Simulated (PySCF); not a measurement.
Mean harmonic wavenumber (cm⁻¹) of eight silicon and germanium compounds: PBE-D3(BJ) beside PBE0-D3(BJ), computed with PySCF for isolated molecules in the bases named; differences from unrounded values. The eight are the first of their class met in an unordered collection, after screening for sound electronic states; none was chosen by its value. Each level has its own optimised geometry.

```json
[
 {"molecule": "ethenyl(ethynyl)silane (C4H6Si), SMILES C#C[SiH2]C=C", "basis": "def2-SVP", "PBE0-D3(BJ)": "1282"},
 {"molecule": "C₃H₉FSi, SMILES C([Si@@H](F)C)C", "basis": "def2-SVP", "PBE0-D3(BJ)": "1390"},
 {"molecule": "C4H7NSi, SMILES N1=C[SiH2]C=CC1", "basis": "def2-SVP", "PBE0-D3(BJ)": "1322"},
 {"molecule": "Si(H)(F)(Br)(Me) (CH₄BrFSi), SMILES Br[SiH](F)C", "basis": "def2-SVP", "PBE0-D3(BJ)": "1216"},
 {"molecule": "CH6ClFSi3, SMILES F[Si@]1(Cl)C[SiH2][SiH2]1", "basis": "def2-SVP", "PBE0-D3(BJ)": "968"},
 {"molecule": "SiCl2Br2, SMILES Cl[Si](Br)(Br)Cl", "basis": "def2-SVP", "PBE0-D3(BJ)": "312"},
 {"molecule": "Si(H)(Me)2(PH2) (C2H9PSi), SMILES [SiH](P)(C)C", "basis": "def2-SVP", "PBE0-D3(BJ)": "1332"},
 {"molecule": "Si(GeH3)(H)2(OMe) (CH₈GeOSi), SMILES CO[SiH2][GeH3]", "basis": "def2-SVP", "PBE0-D3(BJ)": "1213"}
]
```

Problem. Estimate the PBE-D3(BJ) values and say how PBE-D3(BJ) differs from PBE0-D3(BJ) over the set. (Estimate from the structure and the level; the computed values follow.)

Solution. 
```json
[
 {"molecule": "ethenyl(ethynyl)silane (C4H6Si), SMILES C#C[SiH2]C=C", "PBE-D3(BJ)": "1238", "difference": "-44"},
 {"molecule": "C₃H₉FSi, SMILES C([Si@@H](F)C)C", "PBE-D3(BJ)": "1347", "difference": "-43"},
 {"molecule": "C4H7NSi, SMILES N1=C[SiH2]C=CC1", "PBE-D3(BJ)": "1273", "difference": "-49"},
 {"molecule": "Si(H)(F)(Br)(Me) (CH₄BrFSi), SMILES Br[SiH](F)C", "PBE-D3(BJ)": "1177", "difference": "-38"},
 {"molecule": "CH6ClFSi3, SMILES F[Si@]1(Cl)C[SiH2][SiH2]1", "PBE-D3(BJ)": "935", "difference": "-33"},
 {"molecule": "SiCl2Br2, SMILES Cl[Si](Br)(Br)Cl", "PBE-D3(BJ)": "299", "difference": "-13"},
 {"molecule": "Si(H)(Me)2(PH2) (C2H9PSi), SMILES [SiH](P)(C)C", "PBE-D3(BJ)": "1290", "difference": "-42"},
 {"molecule": "Si(GeH3)(H)2(OMe) (CH₈GeOSi), SMILES CO[SiH2][GeH3]", "PBE-D3(BJ)": "1169", "difference": "-43"}
]
```
PBE-D3(BJ) lies below PBE0-D3(BJ) in 8 and above it in 0 of the eight; the mean signed difference is -38 and the largest -49 cm⁻¹.
